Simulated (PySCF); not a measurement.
From one molecule to another.

First species: C8H12.
Z-matrix (Å and degrees, GFN2-xTB geometry), rows numbered from 1:
```
C 
C   1  1.3235
C   2  1.5046  1  122.52
C   3  1.5286  2  111.84  1  -116.85
C   2  1.4926  1  121.79  3  -178.87
C   5  1.5014  2  119.66  1  -116.40
C   6  1.4946  5   96.28  2   160.33
C   6  1.4848  5   60.28  2   109.95
H   1  1.0774  2  121.84  3    -0.52
H   1  1.0770  2  121.82  3   179.30
H   3  1.0934  2  109.12  1   122.66
H   3  1.0915  2  109.37  1     4.62
H   4  1.0869  3  110.70  2   -63.28
H   4  1.0876  3  110.25  2   176.81
H   4  1.0879  3  110.25  2    56.96
H   5  1.0909  2  113.26  1    99.21
H   6  1.0685  5  131.82  8  -124.53
H   7  1.0828  6  117.72  8  -107.54
H   7  1.0854  6  118.99  8   108.51
H   8  1.0679  5  131.85  6   124.55
```

Second species: C₈H₁₂.
SMILES with atom numbers: `[CH2:1]=[C:2]([CH3:3])[C:4](=[CH2:5])/[CH:6]=[CH:7]\[CH3:8]` (hydrogens: H9, H10 on C1; H11, H12, H13 on C3; H14, H15 on C5; H16 on C6; H17 on C7; H18, H19, H20 on C8)

Structure used (GFN2-xTB), in Å, numbered top down from 1:
```xyz
20
C8H12 angstrom
C     -1.0020    0.5160   -1.5693
C     -0.9745   -0.2641   -0.4927
C     -1.5232   -1.6615   -0.5276
C     -0.4560    0.2322    0.7942
C     -0.9412   -0.1930    1.9627
C      0.5945    1.2639    0.7852
C      1.7203    1.2389    0.0809
C      2.1722    0.1535   -0.8373
H     -0.6372    1.5283   -1.5491
H     -1.4044    0.1686   -2.5062
H     -0.8592   -2.3494   -0.0070
H     -2.4965   -1.6992   -0.0393
H     -1.6481   -1.9958   -1.5545
H     -1.7165   -0.9349    2.0360
H     -0.5697    0.2002    2.8944
H      0.4266    2.0891    1.4666
H      2.4135    2.0658    0.1794
H      1.5208   -0.7128   -0.7824
H      2.1882    0.5128   -1.8667
H      3.1871   -0.1480   -0.5788
```

Levels: PBE0/def2-SVPD for dipole moment, HOMO energy, LUMO energy, HOMO–LUMO gap, static isotropic polarisability and electronic spatial extent ⟨r²⟩ about the centre of nuclear charge; TDDFT PBE0/def2-SVPD for lowest singlet excitation; TDA PBE0/def2-SVPD for lowest triplet excitation (Tamm–Dancoff); GFN2-xTB for rotational constant A and rotational constant C. Geometries: GFN2-xTB. All species are isolated and taken at one optimised geometry, non-relativistic unless stated; the electronic structure was computed with PySCF and density fitting.

The conformers computed, where there is a choice (atom-mapped SMILES and torsion angles):
- `[CH2:1]=[C:2]([CH2:3][CH3:4])[C@H:5]1[C@@H:6]2[CH2:7][C@H:8]12`: C1–C2–C3–C4 -117°, C1–C2–C5–C6 -116°
- `[CH2:1]=[C:2]([CH3:3])[C:4](=[CH2:5])/[CH:6]=[CH:7]\[CH3:8]`: C1–C2–C4–C5 148°, C2–C4–C6–C7 -49°

Values for the first species:

```
Dipole moment                                                     : 0.58 D
HOMO energy                                                       : -7.03 eV
LUMO energy                                                       : 0.31 eV
HOMO–LUMO gap                                                     : 7.34 eV
Lowest singlet excitation                                         : 6.29 eV
Lowest triplet excitation (Tamm–Dancoff)                          : 4.35 eV
Static isotropic polarisability                                   : 89.8 au
Electronic spatial extent ⟨r²⟩ about the centre of nuclear charge : 1113 bohr²
Rotational constant A                                             : 3.624 GHz
Rotational constant C                                             : 1.148 GHz
```

Question: Estimate the same properties for the second species, and the change in each.

Answer: 
| property | first | second | second less first |
| --- | --- | --- | --- |
| dipole moment | 0.58 D | 0.48 D | -0.10 D |
| HOMO energy | -7.03 eV | -6.39 eV | +0.64 eV |
| LUMO energy | 0.31 eV | -0.86 eV | -1.17 eV |
| HOMO–LUMO gap | 7.34 eV | 5.53 eV | -1.81 eV |
| lowest singlet excitation | 6.29 eV | 5.01 eV | -1.28 eV |
| lowest triplet excitation (Tamm–Dancoff) | 4.35 eV | 3.08 eV | -1.27 eV |
| static isotropic polarisability | 89.8 au | 98.7 au | +8.9 au |
| electronic spatial extent ⟨r²⟩ about the centre of nuclear charge | 1113 bohr² | 1055 bohr² | -58 bohr² |
| rotational constant A | 3.624 GHz | 2.677 GHz | -0.947 GHz |
| rotational constant C | 1.148 GHz | 1.310 GHz | +0.162 GHz |

On the first: S1 lies 1.05 eV below the HOMO–LUMO gap; its leading configuration is HOMO→LUMO, weight 0.80. The dipole matches unit charges of opposite sign 0.12 Å apart (1 e·Å = 4.8032 D).

On the second: The principal polarisabilities are 79.2, 95.8 and 121.0 au; their mean is the isotropic value. S1 lies 0.52 eV below the HOMO–LUMO gap; its leading configuration is HOMO→LUMO, weight 0.86.

Timing: of two timed runs behind this (TDDFT PBE0/def2-SVPD; inputs of 20 atoms), the shorter took 50 s of wall time and the longer 2.9 min, on one thread of Arm Neoverse V2 (where recorded). Some hosts were shared, so the times are rough.
